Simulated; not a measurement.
`C[CH2][GeH2][Cl]` + `CN[SiH2]Cl` → `C[N]([SiH2]Cl)[GeH2][Cl]` + `CC`  (ligand exchange at a Ge–C bond)

Isolated molecules relaxed with PBE0-D4/def2-TZVP; ΔE leaves out vibrations. CCSD(T)/CBS adds triple-zeta CCSD(T) − MP2 to the extrapolated MP2 energy (def2 sets, frozen cores). This one scheme is used for every species. Functionals use def2-TZVPP. For Ge outer-core shells are correlated without core-valence functions, which leaves a few kJ/mol of doubt a bond. Scalar relativity is left out up to krypton. One conformer a species, not always the lowest.

```tsv
species	r2SCAN-D4 energy (Eh)
`C[CH2][GeH2][Cl]`	-2617.62838
`CN[SiH2]Cl`	-846.18223
`C[N]([SiH2]Cl)[GeH2][Cl]`	-3384.02093
`CC`	-79.80085
```

Problem. Work out ΔE.

Solution. ΔE = (-3384.02093) + (-79.80085) − (-2617.62838) − (-846.18223) = -0.01117 Eh = -7.0 kcal/mol. CCSD(T)/CBS gives -7.4 kcal/mol.

Largest T1 diagnostic among the species: 0.011.

In def2-TZVPP, CCSD(T) changes the Hartree–Fock value by −0.8 kcal/mol (the triples alone add −0.4 kcal/mol) and MP2 changes it by −1.3 kcal/mol. The D4 term adds −1.8 kcal/mol with B3LYP and −1.1 kcal/mol with PBE0; it sums over pairs of atoms, weighted by their polarisabilities, and B3LYP, whose exchange is more repulsive, gets the larger term.

B3LYP here is the variant with VWN-RPA as its local correlation; programs differ in this.

Wall times of runs on species here (8 to 13 atoms): PBE0-D4/def2-TZVPP single point (4 runs), 0.65 to 3.6 s each on 2 to 4 threads, plus one NVIDIA H100 GPU for one of the runs; PBE0-D4/def2-TZVP vibrational analysis (3 runs), 20 s to 2.5 min each on 2 to 4 threads. The processor was AMD EPYC 7R13 (where recorded). Some hosts and some GPUs were shared, so the times are rough. The program was a development build.
